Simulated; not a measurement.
Reactions of C2H8FNOSi, SMILES `CN[SiH](F)OC`.

Gas-phase electronic energies from the program, PBE0-D4/def2-TZVP geometries. CCSD(T)/CBS adds triple-zeta CCSD(T) − MP2 to the extrapolated MP2 energy (def2 sets, frozen cores). This one scheme is used for every species. Functionals use def2-TZVPP. For Br outer-core shells are correlated without core-valence functions, which leaves a few kJ/mol of doubt a bond. Scalar relativity is left out up to krypton. One conformer a species, not always the lowest.

| reaction | r2SCAN-D4 (kJ/mol) | CCSD(T)/CBS(def2) (kJ/mol) |
| --- | --- | --- |
| `CN[SiH](F)OC` + `CC(O)Cl` → `CN[SiH](C)F` + `COC(O)Cl` | 113 | 120 |
| `CN[SiH](F)OC` + `CC1(O)C=N1` → `CO[SiH](C)F` + `CNC1(O)C=N1` | 68 | 73 |
| `CN[SiH](F)OC` + H₂O → `CO[SiH](O)F` + CH₃NH₂ | -46 | -41 |
| `CN[SiH](F)OC` + `N[Si]O` → `CO[Si]N` + `CO[SiH](N)F` | 6 | 10 |
| `CN[SiH](F)OC` + `N[SiH2]C=O` → `CO[SiH](N)F` + `CN[SiH2]C=O` | 1 | 0 |
| `CN[SiH](F)OC` + `NB(F)Cl` → `CN[SiH](N)F` + `COB(F)Cl` | 26 | 25 |
| `CN[SiH](F)OC` + `OB(F)Br` → `COB(F)Br` + `CO[SiH](N)F` | 12 | 12 |
| `CN[SiH](F)OC` + `N=[C]1[AlH][CH]1F` → `CN[Si](F)(F)OC` + `N=[C]1[CH2][AlH]1` | -246 | -258 |
| `CN[SiH](F)OC` + `N[SiH]([SiH3])O[SiH3]` → `CO[SiH](F)O[SiH3]` + `CN[SiH](N)[SiH3]` | 1 | 0 |
| `CN[SiH](F)OC` + `CC(Cl)Br` → `CN[SiH](Cl)OC` + `CC(F)Br` | 44 | 57 |

Largest T1 diagnostic: 0.016, for `N=[C]1[AlH][CH]1F`.

Wall-clock times of runs on species here (3 to 15 atoms): PBE0-D4/def2-TZVPP single point (29 runs), 0.2 to 8 s each on 2 to 4 threads, plus one NVIDIA H100 GPU for 6 of the runs; PBE0-D4/def2-TZVP vibrational analysis (21 runs), 0.8 s to 3.5 min each on 2 to 4 threads. They ran on various AMD EPYC, Arm Neoverse and Intel Xeon processors (where recorded). Some hosts and some GPUs were shared, and the program was a development build.
